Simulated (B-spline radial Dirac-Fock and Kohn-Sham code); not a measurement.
# X-ray scattering factor of Cf⁸⁴⁺

System: californium as Cf⁸⁴⁺, configuration [Ne] 3s2 3p2.

The run's input, task.json:

```json
{"items": [{
  "Z": 98,
  "q": 84,
  "cfg": [[1, 0, 2], [2, 0, 2], [2, 1, 6], [3, 0, 2], [3, 1, 2]],
  "A": 251,
  "rrms": 5.8435,
  "do": ["scatter"],
  "s": [0.0, 0.07, 0.08, 0.1, 0.12, 0.14, 0.16, 0.2, 0.23, 0.28, 0.33, 0.39, 0.47, 0.55, 0.66, 0.79, 0.93, 1.11, 1.32, 1.57, 1.87, 2.23, 2.65],
  "pz": [0, 0.1, 0.2, 0.3, 0.4, 0.5, 0.6, 0.8, 1.0, 1.2, 1.4, 1.6, 1.8, 2.0, 2.5, 3.0, 4.0, 5.0, 7.0, 10.0, 15.0, 20.0, 30.0, 40.0, 60.0, 100.0],
  "hv_scatter": [1000, 2000, 8047.8, 17479.3, 100000, 200000, 500000, 1000000]
}]}
```

Run with: `python xray_run.py task.json out`

Method: configuration-average Dirac-Fock orbitals. Computed with a radial atomic solver. f₀ is the Fourier transform of the spherical electron density, S the Waller-Hartree incoherent function, and s = sin θ/λ. The electron scattering factor follows from the Mott-Bethe formula f_e = 0.023934 Å⁻¹·(Z − f₀)/s².

```
s (Å⁻¹)      f₀      S  f_e (Å)
      0  14.000  0.000        –
   0.07  13.996  0.005  410.314
   0.08  13.995  0.006  314.151
    0.1  13.993  0.010  201.063
   0.12  13.990  0.014  139.632
   0.14  13.986  0.019  102.591
   0.16  13.982  0.025   78.551
    0.2  13.971  0.038   50.279
   0.23  13.962  0.051   38.022
   0.28  13.944  0.075   25.661
   0.33  13.922  0.104   18.479
   0.39  13.892  0.145   13.235
   0.47  13.843  0.209    9.118
   0.55  13.786  0.284    6.663
   0.66  13.694  0.404    4.632
   0.79  13.566  0.570    3.238
   0.93  13.405  0.774    2.341
   1.11  13.168  1.070    1.648
   1.32  12.852  1.453    1.170
   1.57  12.430  1.945    0.831
   1.87  11.877  2.558    0.589
   2.23  11.173  3.288    0.418
   2.65  10.340  4.086    0.299
```

f₀ starts at the number of electrons, 14. The sum of ⟨r²⟩ over the electrons is 0.09735 bohr². For an ion f_e diverges as s goes to zero, because of the net charge.
